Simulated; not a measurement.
# Molecular dynamics of C₂H₅ClF₂SSi

The input (input.yaml):

```yaml
crystal:
  periodic: [false, false, false]
  atoms:
    - { symbol: C, position_ang: [-1.679774, 0.325264, 0.289782] }
    - { symbol: Si, position_ang: [0.004852, 0.321032, 1.131257] }
    - { symbol: Cl, position_ang: [-0.266744, 0.101506, 3.221197] }
    - { symbol: S, position_ang: [1.24853, -1.30546, 0.484235] }
    - { symbol: C, position_ang: [1.517017, -0.671574, -1.274457] }
    - { symbol: F, position_ang: [0.30194, -0.486884, -1.97266] }
    - { symbol: F, position_ang: [2.216131, 0.551094, -1.308617] }
    - { symbol: H, position_ang: [-2.287175, -0.543116, 0.593476] }
    - { symbol: H, position_ang: [-1.525398, 0.271334, -0.804057] }
    - { symbol: H, position_ang: [-2.242229, 1.244569, 0.5241] }
    - { symbol: H, position_ang: [0.657051, 1.618, 0.938962] }
    - { symbol: H, position_ang: [2.132597, -1.480763, -1.789219] }
magnetization:
  spin_polarized: true
basis:
  gaussian: { orbitals: STO-3G }
hamiltonian:
  xc: pbe
md:
  timestep: 0.5
  n_steps: 116
  ensemble: nvt_langevin
  temperature: 300.0
  initial_velocities: maxwell_boltzmann
  seed: 892696
  friction: 0.05
```

Command:

```bash
$ dft run input.yaml --threads 1 --pin off --max-ram 2048MiB --backend cpu --events-out ev --progress --plain --runs-dir out
```

It starts from a relaxed structure.

Output, in part (one step line in 4, the closing report, with atoms numbered from 0):

```
md step     0: t =     0.00 fs  T =   275.0 K  F+E_penalty+E_count = -38352.23661001 eV  E_kin = 0.426558 eV  (25 SCF iters)
md step     4: t =     2.00 fs  T =   245.7 K  F+E_penalty+E_count = -38352.17688231 eV  E_kin = 0.381049 eV  (22 SCF iters)
md step     8: t =     4.00 fs  T =   222.2 K  F+E_penalty+E_count = -38352.12322067 eV  E_kin = 0.344669 eV  (22 SCF iters)
md step    12: t =     6.00 fs  T =   223.2 K  F+E_penalty+E_count = -38352.10756916 eV  E_kin = 0.346150 eV  (22 SCF iters)
md step    16: t =     8.00 fs  T =   153.9 K  F+E_penalty+E_count = -38351.99618289 eV  E_kin = 0.238652 eV  (21 SCF iters)
md step    20: t =    10.00 fs  T =   262.5 K  F+E_penalty+E_count = -38352.04474018 eV  E_kin = 0.407146 eV  (22 SCF iters)
md step    24: t =    12.00 fs  T =   272.6 K  F+E_penalty+E_count = -38352.03416552 eV  E_kin = 0.422816 eV  (23 SCF iters)
md step    28: t =    14.00 fs  T =   269.1 K  F+E_penalty+E_count = -38352.02551256 eV  E_kin = 0.417457 eV  (22 SCF iters)
md step    32: t =    16.00 fs  T =   244.6 K  F+E_penalty+E_count = -38352.06972689 eV  E_kin = 0.379451 eV  (26 SCF iters)
md step    36: t =    18.00 fs  T =   171.7 K  F+E_penalty+E_count = -38352.04049215 eV  E_kin = 0.266389 eV  (23 SCF iters)
md step    40: t =    20.00 fs  T =   266.6 K  F+E_penalty+E_count = -38352.08857107 eV  E_kin = 0.413589 eV  (21 SCF iters)
md step    44: t =    22.00 fs  T =   245.2 K  F+E_penalty+E_count = -38352.01037301 eV  E_kin = 0.380265 eV  (22 SCF iters)
md step    48: t =    24.00 fs  T =   208.8 K  F+E_penalty+E_count = -38352.00860548 eV  E_kin = 0.323803 eV  (22 SCF iters)
md step    52: t =    26.00 fs  T =   180.9 K  F+E_penalty+E_count = -38351.99174297 eV  E_kin = 0.280660 eV  (22 SCF iters)
md step    56: t =    28.00 fs  T =   168.1 K  F+E_penalty+E_count = -38351.96342773 eV  E_kin = 0.260814 eV  (22 SCF iters)
md step    60: t =    30.00 fs  T =   253.4 K  F+E_penalty+E_count = -38352.03729234 eV  E_kin = 0.392979 eV  (22 SCF iters)
md step    64: t =    32.00 fs  T =   227.1 K  F+E_penalty+E_count = -38351.96578243 eV  E_kin = 0.352264 eV  (26 SCF iters)
md step    68: t =    34.00 fs  T =   270.4 K  F+E_penalty+E_count = -38351.99549980 eV  E_kin = 0.419438 eV  (26 SCF iters)
md step    72: t =    36.00 fs  T =   327.9 K  F+E_penalty+E_count = -38352.12676492 eV  E_kin = 0.508670 eV  (26 SCF iters)
md step    76: t =    38.00 fs  T =   243.0 K  F+E_penalty+E_count = -38352.06919937 eV  E_kin = 0.376874 eV  (22 SCF iters)
md step    80: t =    40.00 fs  T =   259.7 K  F+E_penalty+E_count = -38352.05063220 eV  E_kin = 0.402788 eV  (21 SCF iters)
md step    84: t =    42.00 fs  T =   276.6 K  F+E_penalty+E_count = -38352.04788753 eV  E_kin = 0.429024 eV  (26 SCF iters)
md step    88: t =    44.00 fs  T =   201.2 K  F+E_penalty+E_count = -38351.95013468 eV  E_kin = 0.312120 eV  (22 SCF iters)
md step    92: t =    46.00 fs  T =   161.1 K  F+E_penalty+E_count = -38351.92724530 eV  E_kin = 0.249888 eV  (22 SCF iters)
md step    96: t =    48.00 fs  T =   228.6 K  F+E_penalty+E_count = -38351.92271406 eV  E_kin = 0.354642 eV  (27 SCF iters)
md step   100: t =    50.00 fs  T =   203.5 K  F+E_penalty+E_count = -38351.85767262 eV  E_kin = 0.315702 eV  (23 SCF iters)
md step   104: t =    52.00 fs  T =   250.2 K  F+E_penalty+E_count = -38351.90346119 eV  E_kin = 0.388042 eV  (23 SCF iters)
md step   108: t =    54.00 fs  T =   280.6 K  F+E_penalty+E_count = -38351.96231097 eV  E_kin = 0.435182 eV  (26 SCF iters)
md step   112: t =    56.00 fs  T =   243.8 K  F+E_penalty+E_count = -38351.94701936 eV  E_kin = 0.378163 eV  (26 SCF iters)
md step   116: t =    58.00 fs  T =   287.7 K  F+E_penalty+E_count = -38351.92373274 eV  E_kin = 0.446215 eV  (26 SCF iters)
Total energy: -38351.92375634 eV, -1409.4072021778 hartree
Atom 0 at    -1.674592     0.360358     0.459056 Å, force     0.513539    -2.812646     1.028229 eV/Å
Atom 1 at     0.050922     0.187949     1.223177 Å, force    -0.497327     0.342858    -0.288707 eV/Å
Atom 2 at    -0.233907     0.056318     3.293687 Å, force     0.008071    -0.152892     0.584503 eV/Å
Atom 3 at     1.228494    -1.444430     0.559912 Å, force     0.314415     0.220334    -1.209224 eV/Å
Atom 4 at     1.548274    -0.719955    -1.228980 Å, force    -1.060955     0.856250     0.323254 eV/Å
Atom 5 at     0.369292    -0.493606    -1.994063 Å, force    -0.091063     0.083288     0.682116 eV/Å
Atom 6 at     2.285617     0.485668    -1.269868 Å, force    -0.142868    -0.406357     0.420852 eV/Å
Atom 7 at    -2.291513    -0.519799     0.884461 Å, force     0.429000     1.823331    -0.709008 eV/Å
Atom 8 at    -1.573832     0.210810    -0.619279 Å, force    -0.196739     0.184548    -0.490816 eV/Å
Atom 9 at    -2.033539     1.347921     0.712005 Å, force    -0.832873     0.540528     0.097926 eV/Å
Atom 10 at     0.732739     1.439236     1.018258 Å, force     0.406397     0.486144    -0.103047 eV/Å
Atom 11 at     2.074360    -1.514673    -1.771708 Å, force     1.150403    -1.165386    -0.336077 eV/Å
Dipole moment:     0.076283    -0.018417    -0.637552 e Å
```

The run went to its last step. The mean temperature of the second half is 18 % below the set value. A run of 0.058 ps of so small a system gives no equilibrium averages. Limits of this set-up: minimal basis.

The same pairs are bonded in the first frame and the last. Pairs count as bonded within 1.25 times the sum of covalent radii (0.12 Å more for H–H).

Last frame:

```xyz
12
Properties=species:S:1:pos:R:3
C -1.675 0.360 0.459
Si 0.051 0.188 1.223
Cl -0.234 0.056 3.294
S 1.228 -1.444 0.560
C 1.548 -0.720 -1.229
F 0.369 -0.494 -1.994
F 2.286 0.486 -1.270
H -2.292 -0.520 0.884
H -1.574 0.211 -0.619
H -2.034 1.348 0.712
H 0.733 1.439 1.018
H 2.074 -1.515 -1.772
```

Run time: 9.1 min on 1 thread of Arm Neoverse V2 (shared host), peak memory 0.14 GiB.
